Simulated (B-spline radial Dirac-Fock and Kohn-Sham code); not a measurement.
The computed values come from a radial B-spline solver: configuration-average Dirac-Fock orbitals.

**Question.** This computed X-ray form factor belongs to an atom or ion in its tabulated ground configuration. Which?

```
sin θ/λ (Å⁻¹)      f₀
         0.09  57.690
         0.15  57.144
          0.3  54.688
         0.42  51.772
          0.5  49.474
          0.6  46.330
         1.02  32.684
         1.22  27.323
         1.46  22.430
```

**Answer.** Fr²⁹⁺, with 58 electrons in [Kr] 4d10 4f12. f₀ tends to the number of electrons as s goes to zero, which the first rows give only roughly, and the rate of fall reflects the nuclear charge, 87.

**Question.** This computed X-ray form factor belongs to an atom or ion in its tabulated ground configuration. Which?

| sin θ/λ (Å⁻¹) | f₀ |
| --- | --- |
| 0.09 | 39.929 |
| 0.11 | 39.895 |
| 0.35 | 38.954 |
| 0.75 | 35.563 |
| 0.91 | 33.762 |
| 1.1 | 31.456 |
| 1.62 | 25.147 |
| 3.47 | 12.920 |
| 4.2 | 10.456 |

**Answer.** Db⁶⁵⁺, with 40 electrons in [Kr] 4d4. f₀ tends to the number of electrons as s goes to zero, which the first rows give only roughly, and the rate of fall reflects the nuclear charge, 105.

**Question.** This computed X-ray form factor belongs to an atom or ion in its tabulated ground configuration. Which?

```tsv
sin θ/λ (Å⁻¹)	f₀
0.09	48.151
0.11	47.744
0.18	45.795
0.37	38.138
0.88	21.597
1.47	14.587
1.75	12.347
2.08	9.953
2.48	7.706
```

**Answer.** Nd¹¹⁺, with 49 electrons in [Kr] 4d10 4f1 5s2. f₀ tends to the number of electrons as s goes to zero, which the first rows give only roughly, and the rate of fall reflects the nuclear charge, 60.

**Question.** This computed X-ray form factor belongs to an atom or ion in its tabulated ground configuration. Which?

| sin θ/λ (Å⁻¹) | f₀ |
| --- | --- |
| 0.2 | 63.653 |
| 0.8 | 37.817 |
| 0.9 | 34.338 |
| 1 | 31.267 |
| 1.1 | 28.563 |
| 1.2 | 26.186 |
| 1.4 | 22.298 |
| 1.8 | 17.282 |
| 3.5 | 8.865 |

**Answer.** Po¹⁷⁺, with 67 electrons in [Kr] 4d10 4f14 5s2 5p5. f₀ tends to the number of electrons as s goes to zero, which the first rows give only roughly, and the rate of fall reflects the nuclear charge, 84.

**Question.** This computed X-ray form factor belongs to an atom or ion in its tabulated ground configuration. Which?

```tsv
sin θ/λ (Å⁻¹)	f₀
0.1	36.882
0.15	36.736
0.2	36.532
0.3	35.963
0.45	34.739
0.7	31.941
0.8	30.650
1.6	20.572
2.5	13.847
```

**Answer.** Fr⁵⁰⁺, with 37 electrons in [Kr] 4d1. f₀ tends to the number of electrons as s goes to zero, which the first rows give only roughly, and the rate of fall reflects the nuclear charge, 87.
